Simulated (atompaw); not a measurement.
**PBE PAW (atompaw) dataset for hafnium, scalar-relativistic all-electron reference.**

```
Element                 : Hf
Generator               : atompaw 4.2.0.5
Type                    : PAW
Functional              : PBE
Relativity              : scalar-relativistic
Frozen core             : [Kr] 4d10 4f14 5s2
Valence charge          : 10
Reference configuration : 5p6 5d2 6s0.5 6p0 (charge +1.5)
Partial waves           : 6s (bound): rc 1.15 bohr; 6s channel at 0.9 Ry: rc 1.90 bohr; 5p (bound): rc 1.90 bohr; 6p (bound, empty): rc 1.90 bohr; 5d (bound): rc 1.90 bohr; 5d channel at -0.45 Ry: rc 1.90 bohr
Local potential         : bessel scheme, radius 1.25 bohr
Core correction         : smooth core density matched at 0.95 bohr
Augmentation charge     : sinc compensation charge, radius 1.45 bohr; PAW radius 1.90 bohr; waves and projectors: custom polynom2 7 10 vanderbiltortho
```

Q: Is a potential produced?

A: No. atompaw 4.2.0.5 stopped with "atompaw: The overlap operator has at least one negative eigenvalue!": the overlap operator built from these waves and projectors is not positive definite. The 6s radius of 1.15 bohr lies inside the outermost node of the all-electron wave at 1.36 bohr.

The atompaw run behind this lasted 11 s of wall time on one thread (processor not recorded).
